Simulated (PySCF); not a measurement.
Mt⁶⁴⁺: ionisation energy

Mt⁶⁴⁺ [Kr] 4d9 (2D) → Mt⁶⁵⁺ [Kr] 4d8 (3F), as a difference of total energies. Calculation: PySCF 2.14, in an uncontracted even-tempered set (18 s from 10 bohr⁻², ratio 2.5; 14 p from 14 bohr⁻², ratio 2.5; 8 d from 14 bohr⁻², ratio 2.5; 4 f from 64 bohr⁻², ratio 2.7; 3 g from 96 bohr⁻², ratio 2.7); scalar relativity by spin-free X2C-1e. Correlated levels: outer shells: [Ar] 3d10 frozen; virtual orbitals above 40 to 60 times the deepest correlated orbital energy dropped. The calculations carry no spin-orbit coupling.

```json
{"method": "UHF", "ionisation energy (eV)": "4605.6"}
{"method": "LDA", "ionisation energy (eV)": "4607.2"}
{"method": "PBE", "ionisation energy (eV)": "4606.9"}
{"method": "PBE0", "ionisation energy (eV)": "4607.2"}
{"method": "r2SCAN", "ionisation energy (eV)": "4606.8"}
{"method": "MP2 (outer shells)", "ionisation energy (eV)": "4606.2"}
{"method": "SCS-MP2 (outer shells)", "ionisation energy (eV)": "4606.1"}
```

Spin-orbit coupling is strong in these open shells (close to jj coupling). The scalar numbers leave it out and a first-order estimate fails, so it can dominate the gap to the real levels.

Breit and QED terms and the two-electron picture change are absent.

For comparison: 4551 ± 24 eV (theoretical estimate listed by NIST; NIST Atomic Spectra Database, ionization energies).
